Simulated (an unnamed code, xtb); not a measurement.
## C5H3F2P: 5 structures ranked

5 gas-phase structures of C5H3F2P, from a drawn sample of its isomers (lower ones may exist). Each was relaxed with GFN2-xTB:

A. `FC1=CP=C(F)C=C1`, a singlet
B. `FC1=CC=CC(F)=P1`, a singlet
C. `FC1=CP=CC(F)=C1`, a singlet
D. `FC1=C(F)C=PC=C1`, a singlet
E. `FC1=CC(F)=PC=C1`, a singlet

Question: Make a reasoned guess at their ranking by r2SCAN-D4/def2-SVP single-point energy.

Answer: Calculated order at r2SCAN-D4/def2-SVP: C (0.0), E (18.3), A (19.6), D (20.4), B (31.2) kJ/mol. Less than 1 kcal/mol parts E and A; A and D, so the order within those pairs means little.

Energies above the lowest of each column, in kJ/mol; the last columns are at PBE-D3(BJ)/def2-SVP geometries:

```tsv
structure	GFN2-xTB	HF/STO-3G	r2SCAN-D4/def2-SVP	PBE-D3(BJ)/def2-SVP	CCSD(T)/def2-SVP + ΔMP2/def2-TZVPP
C	0.0	0.0	0.0	0.0	0.0
E	13.6	4.3	18.3	16.0	19.1
A	10.3	6.7	19.6	17.2	18.3
D	22.2	13.2	20.4	18.3	19.4
B	19.0	8.0	31.2	27.9	30.7
```

Every level run on C puts it lowest or level with the lowest. CCSD(T)/def2-SVP + ΔMP2/def2-TZVPP orders those it was run on as C (0.0), A (18.3), E (19.1), D (19.4), B (30.7) kJ/mol. Less than 1 kcal/mol parts A and E; E and D, so the order within those pairs means little. ΔMP2 is the change of the MP2 energy from the smaller to the larger basis.

Over these structures GFN2-xTB departs from r2SCAN-D4/def2-SVP by 4.7 kJ/mol on average once a common shift is removed. The r2SCAN-D4/def2-SVP energy: about 2 s on a shared host (unnamed code).

Hardware used for the timed runs behind this: 2 threads of Intel Xeon 6975P-C (Granite Rapids). The machines were shared, and the unnamed code was a development build.
